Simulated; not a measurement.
Reaction (hydrogenolysis of the Sn–C bond): `[CH3][Sn]([F])([F])[I]` + H₂ → `[F][SnH]([F])[I]` + CH₄

Gas-phase electronic energies from the program, PBE0-D4/def2-TZVP geometries. CCSD(T)/CBS adds triple-zeta CCSD(T) − MP2 to the extrapolated MP2 energy (def2 sets, frozen cores). This one scheme is used for every species. DFT in def2-TZVPP. Elements past krypton have def2 core potentials. For I, Sn outer-core shells are correlated without core-valence functions, which leaves a few kJ/mol of doubt a bond.

| level | ΔE (kJ/mol) | difference from CCSD(T)/CBS |
| --- | --- | --- |
| LDA (SPW92) | -23.2 | -9.0 |
| B97M-V | -34.6 | -20.4 |
| PBE0-D4 | -22.1 | -7.9 |
| r2SCANh-D4 | -21.0 | -6.8 |
| r2SCAN0-D4 | -22.8 | -8.6 |
| BHLYP-D4 | -26.5 | -12.3 |
| CAM-B3LYP-D4 | -26.5 | -12.3 |
| PBE | -23.3 | -9.1 |
| BLYP | -27.6 | -13.4 |
| LC-ωPBE | -28.3 | -14.1 |
| CCSD/def2-SVP | -36.7 | -22.5 |
| SCS-MP2/def2-TZVPP | -16.8 | -2.6 |
| MP2/def2-QZVPP | -7.8 | 6.4 |
| SCS-MP2/def2-QZVPP | -15.0 | -0.8 |
| HF/CBS(def2) | -43.8 | -29.6 |
| MP2/CBS(def2) | -6.1 | 8.1 |
| CCSD(T)/CBS | -14.2 | 0 |

Largest T1 diagnostic among the species: 0.013.

From r2SCAN to r2SCAN0 (25 % exact exchange), in def2-TZVPP and without D4, ΔE moves by −3.3 kJ/mol. Leaving LDA and LC-ωPBE aside and taking each functional with its dispersion term where it has one, the values, not all of them listed here, spread over 19.5 kJ/mol, from B97M-V to revPBE-D4. The D4 term adds +8.2 kJ/mol with B3LYP and +4.6 kJ/mol with PBE0; it sums over pairs of atoms, weighted by their polarisabilities, and B3LYP, whose exchange is more repulsive, gets the larger term.

B3LYP here is the variant with VWN-RPA as its local correlation; programs differ in this.

CCSD(T)/CBS has its own doubt, a few kJ/mol and more with outer-core shells, so smaller differences from it don't rank the levels.

Wall times of runs on species here (2 to 8 atoms): revPBE-D4/def2-TZVPP single point (4 runs), 0.1 to 1.9 s each; CAM-B3LYP-D4/def2-TZVPP single point (4 runs), 0.1 to 3.5 s each; CCSD(T)/def2-SVP single point (4 runs), 0.1 to 12 s each; PBE0-D4/def2-TZVP vibrational analysis (4 runs), 0.15 s to 2.1 min each. They ran on 2 to 4 threads of AMD EPYC 7R13 or Arm Neoverse V2 (where recorded). Some hosts were shared with other jobs. The program was a development build.
